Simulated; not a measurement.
## Relaxing a trial structure of CH3AlMgN

The starting geometry of this gas-phase doublet was optimised with GFN2-xTB.

```yaml
atoms:
  - { symbol: C, position_ang: [-2.7805, 0.8707, -1.3448] }
  - { symbol: Al, position_ang: [-0.2457, 0.3855, -1.9570] }
  - { symbol: Mg, position_ang: [-1.8069, -0.4066, 0.2202] }
  - { symbol: N, position_ang: [-1.9863, 1.1042, -2.1771] }
  - { symbol: H, position_ang: [-0.5591, -1.2448, -1.7362] }
  - { symbol: H, position_ang: [0.1685, 0.9198, -0.4236] }
  - { symbol: H, position_ang: [0.6629, 0.7981, -3.1374] }
```

Question: Where would you expect an optimisation with PBE0-D3(BJ)/def2-SVP to take it?

Answer: A bond breaks, giving a structure with H5 bridging Mg3 and Al2, H6 bridging Al2 and Mg3, given below by its coordinates. Distances that change by over a tenth: Mg3–N4 (2.84 → 2.49 Å), Mg3–H5 (2.47 → 2.10 Å), Mg3–H6 (2.46 → 2.10 Å). Contacts that open: C1–Mg3 (2.24 → 2.91 Å).

The energy falls by 0.37 eV over 18 steps:

```tsv
step	E − E(last) (eV)
1	0.371
3	0.116
5	0.094
7	0.050
9	0.025
10	0.012
12	0.004
14	0.000
16	0.000
18	0.000
```

Final geometry (Å):

```yaml
atoms:
  - { symbol: C, position_ang: [-3.1427, 1.1772, -1.6525] }
  - { symbol: Al, position_ang: [-0.1831, 0.3796, -1.9798] }
  - { symbol: Mg, position_ang: [-1.5034, -0.4510, 0.1228] }
  - { symbol: N, position_ang: [-2.0097, 0.9336, -1.8797] }
  - { symbol: H, position_ang: [-0.5518, -1.1982, -1.5891] }
  - { symbol: H, position_ang: [0.1140, 0.7803, -0.3894] }
  - { symbol: H, position_ang: [0.7296, 0.8052, -3.1882] }
```

Frequencies at the end are all real (lowest 77 cm⁻¹). Open shells are spin-unrestricted. Run with an electronic-structure code, 3.5 min on 1 thread of Arm Neoverse N1, with other jobs on the host.
